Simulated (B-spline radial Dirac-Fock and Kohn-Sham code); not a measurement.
**Electron momentum distribution of Pa⁵²⁺: Compton profiles**

System: the Pa⁵²⁺ ion in the configuration 1s2 2s2 2p6 3s2 3p6 3d10 4s2 4p6 4d3.

Input of the calculation (task.json; shells as n, l, electrons):

```json
{"items": [{
  "Z": 91,
  "q": 52,
  "cfg": [[1, 0, 2], [2, 0, 2], [2, 1, 6], [3, 0, 2], [3, 1, 6], [3, 2, 10], [4, 0, 2], [4, 1, 6], [4, 2, 3]],
  "A": 231,
  "rrms": 5.6995,
  "do": ["scatter"],
  "s": [0.0, 0.1, 0.12, 0.14, 0.17, 0.2, 0.24, 0.29, 0.35, 0.42, 0.5, 0.6, 0.72, 0.86, 1.03, 1.23, 1.48, 1.77, 2.12, 2.54, 3.05, 3.65, 4.37],
  "pz": [0, 0.1, 0.2, 0.3, 0.4, 0.5, 0.6, 0.8, 1.0, 1.2, 1.4, 1.6, 1.8, 2.0, 2.5, 3.0, 4.0, 5.0, 7.0, 10.0, 15.0, 20.0, 30.0, 40.0, 60.0, 100.0],
  "hv_scatter": [2000, 5000, 8047.8, 17479.3, 20000, 30000, 200000, 500000]
}]}
```

Launch: `python xray_run.py task.json out`

Model: the impulse approximation on Dirac-Fock densities. Program: an atomic code on a B-spline grid. pz is in atomic units of momentum; subshell profiles are per electron, for a selection of subshells; open shells are spread over both j values by their weights.

```
 pz   J total   J 2s1/2   J 3s1/2   J 3p3/2   J 4d5/2
  0     1.494    0.0271    0.0580    0.0374    0.0509
0.5     1.491    0.0270    0.0578    0.0374    0.0509
0.6     1.489    0.0270    0.0577    0.0374    0.0509
0.8     1.485    0.0270    0.0574    0.0374    0.0509
  1     1.480    0.0270    0.0571    0.0374    0.0509
1.2     1.474    0.0269    0.0567    0.0374    0.0509
1.4     1.466    0.0269    0.0562    0.0374    0.0509
1.6     1.458    0.0269    0.0556    0.0374    0.0509
1.8     1.448    0.0268    0.0550    0.0374    0.0509
  2     1.437    0.0267    0.0543    0.0374    0.0509
2.5     1.404    0.0266    0.0523    0.0373    0.0508
  3     1.364    0.0263    0.0500    0.0372    0.0506
  4     1.266    0.0258    0.0446    0.0367    0.0496
  5     1.151    0.0251    0.0385    0.0357    0.0471
  7    0.9176    0.0233    0.0263    0.0322    0.0366
 10    0.6622    0.0200    0.0126    0.0236    0.0162
 15    0.4242    0.0139   0.00496   0.00931   0.00347
 20    0.2670   0.00855   0.00460   0.00297   0.00306
 30    0.1148   0.00252   0.00230   0.00170   0.00127
 40   0.05709  0.000870  0.000565   0.00128  0.000325
 60   0.01912  0.000644  0.000146  0.000346  2.39e-05
100  0.004492  0.000327  8.52e-05  2.49e-05    < 1e-6
```

J(0) = 1.494. The 4p3/2 subshell gives the largest part, 18 %.

Mean momentum ⟨p⟩ by subshell (a.u.): 1s1/2 109, 2s1/2 38.8, 2p1/2 50.4, 2p3/2 40.8, 3s1/2 19.6, 3p1/2 23.3, 3p3/2 20.5, 3d3/2 24.5, 3d5/2 23.6, 4s1/2 11.9, 4p1/2 13.3, 4p3/2 12.3, 4d3/2 13.9, 4d5/2 13.6.
